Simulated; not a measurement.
Harmonic frequencies (cm⁻¹) at PBE0-D4/def2-TZVP from the program: 197, 242, 385, 446, 477, 557, 618, 657, 701, 771, 805, 943, 985, 1070, 1267, 1340, 1637, 2259, 2281, 3509, 3626.

Each molecule was computed in one conformer, which needn't be the lowest.

(1) Which molecule is it?
A. `[SH][Al]1[CH2][SiH2]1`
B. `O/C(F)=N/[SiH3]`
C. `NC1(F)O[SiH2]1`
D. `BSC(=C)Cl`

## Answers

(1) C.

Wall times of runs on species here: PBE0-D4/def2-TZVP vibrational analysis (4 runs), 94 s to 3.3 min each. They ran on 2 to 4 threads of AMD EPYC 7B13 or Arm Neoverse V1 (where recorded). Some shared hosts; development build.
